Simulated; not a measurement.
Program: an electronic-structure code. Geometries: PBE0-D4/def2-TZVP. ΔE: electronic, gas phase. CBS: MP2 limit from def2 TZ/QZ plus the TZ coupled-cluster correction, frozen cores. This one scheme is used for every species. Functionals use def2-TZVPP. B3LYP here is the variant with VWN-RPA as its local correlation; programs differ in this. HSE06 is defined as in plane-wave codes. Elements past krypton have def2 core potentials. For Sn outer-core shells are correlated without core-valence functions, which leaves a few kJ/mol of doubt a bond.

tetramethyltin + HCl → `[CH3][Sn]([CH3])([CH3])[Cl]` + CH₄  (ligand exchange at the Sn–C bond)

`[CH3][Sn]([CH3])([CH3])[CH3]`:

Cartesian coordinates in Å:
```
C 2.046 0.326 0.564
Sn 0.000 0.000 0.000
C -0.324 -2.096 -0.339
C -0.429 1.091 -1.799
C -1.293 0.678 1.574
H 2.278 -0.217 1.482
H 2.717 -0.020 -0.224
H 2.229 1.388 0.734
H -1.361 -2.278 -0.625
H -0.107 -2.665 0.566
H 0.325 -2.456 -1.139
H -1.465 0.931 -2.103
H 0.225 0.762 -2.608
H -0.275 2.160 -1.641
H -1.140 1.743 1.759
H -2.338 0.520 1.302
H -1.088 0.133 2.496
```

HCl:

Cartesian coordinates in Å:
```
Cl -0.032 0.461 0.442
H 0.032 -0.461 -0.442
```

`[CH3][Sn]([CH3])([CH3])[Cl]`:

Z-matrix (Å, degrees):
```
C
Sn 1 2.133
H 1 1.090 2 109.6
H 1 1.090 2 109.6 3 119.6
H 1 1.091 2 110.3 3 -120.2
C 2 2.133 1 113.6 3 54.2
C 2 2.133 1 113.6 3 -173.9
Cl 2 2.359 1 104.9 3 -59.8
H 6 1.091 2 110.3 1 65.9
H 6 1.090 2 109.6 1 -173.9
H 6 1.090 2 109.6 1 -54.3
H 7 1.091 2 110.3 1 -66.4
H 7 1.090 2 109.6 1 173.5
H 7 1.090 2 109.6 1 53.9
```

CH₄:

Cartesian coordinates in Å:
```
C 0.000 0.000 0.000
H -0.739 0.734 -0.320
H 0.986 0.297 -0.356
H -0.256 -0.976 -0.412
H 0.009 -0.056 1.088
```

Problem. Is it downhill or uphill in electronic energy at CCSD(T)/CBS, and by how much? (An estimate is asked.)

Solution. The calculation gave: Downhill: ΔE = -135.9 kJ/mol.

Problem. What do these levels give: B97M-V, HSE06-D4, BLYP, PBE0, B3LYP, HF/def2-SVP, CCSD(T)/def2-SVP, SCS-MP2/def2-TZVPP, CCSD/def2-TZVPP, CCSD(T)/def2-TZVPP, SCS-MP2/def2-QZVPP, HF/CBS(def2)? (Best estimate.)

Solution. The calculation gave: B97M-V -151.3, HSE06-D4 -140.6, BLYP -144.7, PBE0 -141.1, B3LYP -145.9, HF/def2-SVP -163.1, CCSD(T)/def2-SVP -138.2, SCS-MP2/def2-TZVPP -135.6, CCSD/def2-TZVPP -132.2, CCSD(T)/def2-TZVPP -130.4, SCS-MP2/def2-QZVPP -138.9, HF/CBS(def2) -159.6 kJ/mol.

Largest T1 diagnostic among the species: 0.010.

In def2-TZVPP, CCSD(T) changes the Hartree–Fock value by +28.4 kJ/mol (the triples alone add +1.8 kJ/mol) and MP2 changes it by +25.4 kJ/mol. Leaving LDA and LC-ωPBE aside and taking each functional with its dispersion term where it has one, the values, not all of them listed here, spread over 13.8 kJ/mol, from B97M-V to revPBE-D4. LDA lies +7.5 kJ/mol from PBE without D4.

Wall-clock times of runs on species here (2 to 17 atoms): revPBE-D4/def2-TZVPP single point (4 runs), 0.2 to 10 s each on 2 threads, plus one NVIDIA H100 GPU for 2 of the runs; PBE0-D4/def2-TZVPP single point (4 runs), 0.2 to 14 s each on 2 threads, plus one NVIDIA H100 GPU for 2 of the runs; CCSD(T)/def2-SVP single point (4 runs), 0.1 to 15 s each on 2 threads, plus one NVIDIA H100 GPU for 2 of the runs; CCSD(T)/def2-QZVPP single point (2 runs), 0.95 to 4.8 s each on 2 threads; PBE0-D4/def2-TZVP relaxation (4 runs), 0.65 to 26 s each on 2 threads, plus one NVIDIA H100 GPU for 2 of the runs; MP2/def2-QZVPP single point (2 runs), 5.5 to 13 s each on one NVIDIA H100 GPU, with 2 threads. The processor was AMD EPYC 7R13 (where recorded). Some hosts and some GPUs were shared, so the times are rough. The program was a development build.
